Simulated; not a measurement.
`N[SiH2][SiH](F)[SiH3]` + `[NH2][InH2]` → `N[SiH2][NH][InH2]` + `F[SiH2][SiH3]`  (cleavage of the Si–Si bond)

Gas-phase electronic energies from the program, PBE0-D4/def2-TZVP geometries. CBS: MP2 limit from def2 TZ/QZ plus the TZ coupled-cluster correction, frozen cores. DFT in def2-TZVPP. def2 core potentials past Kr. For In outer-core shells are correlated without core-valence functions, which leaves a few kJ/mol of doubt a bond. Each species was taken in one conformer, which may not be the lowest. Close contacts that the SMILES don't draw, and that count in the energies: In···N 2.39 Å in `N[SiH2][NH][InH2]`.

**Question.** Is it downhill or uphill in electronic energy at CCSD(T)/CBS, and by how much? (Best estimate.)

**Answer.** The calculation gave: Downhill: ΔE = -1.16 eV.

**Question.** What do these levels give: PBE-D4, r2SCAN-D4, ωB97X-V, B2PLYP, PBE, HF/def2-TZVPP, MP2/def2-TZVPP, SCS-MP2/def2-TZVPP, MP2/def2-QZVPP, SCS-MP2/def2-QZVPP, HF/CBS(def2), CCSD/CBS(def2)? (Estimate.)

**Answer.** Computed: PBE-D4 -0.79, r2SCAN-D4 -1.01, ωB97X-V -1.04, B2PLYP -1.04, PBE -0.76, HF/def2-TZVPP -1.16, MP2/def2-TZVPP -1.23, SCS-MP2/def2-TZVPP -1.22, MP2/def2-QZVPP -1.24, SCS-MP2/def2-QZVPP -1.23, HF/CBS(def2) -1.16, CCSD/CBS(def2) -1.16 eV.

Largest T1 diagnostic among the species: 0.016.

The D4 term adds −0.05 eV with B3LYP and −0.02 eV with PBE0; it sums over pairs of atoms, weighted by their polarisabilities, and B3LYP, whose exchange is more repulsive, gets the larger term. From PBE to PBE0 (25 % exact exchange), in def2-TZVPP and without D4, ΔE moves by −0.13 eV.

B3LYP here is the variant with VWN-RPA as its local correlation; programs differ in this.

Wall-clock times of runs on species here (6 to 13 atoms): PBE-D4/def2-TZVPP single point (4 runs), 1.4 to 4.5 s each; r2SCAN-D4/def2-TZVPP single point (4 runs), 2.1 to 9 s each; PBE0-D4/def2-TZVP relaxation (4 runs), 8 to 67 s each; CCSD(T)/def2-TZVPP single point (4 runs), 10 s to 13 min each. They ran on 2 to 4 threads of Arm Neoverse V1 or Arm Neoverse V2 (where recorded). Some hosts were shared, so the times are rough. The program was a development build.
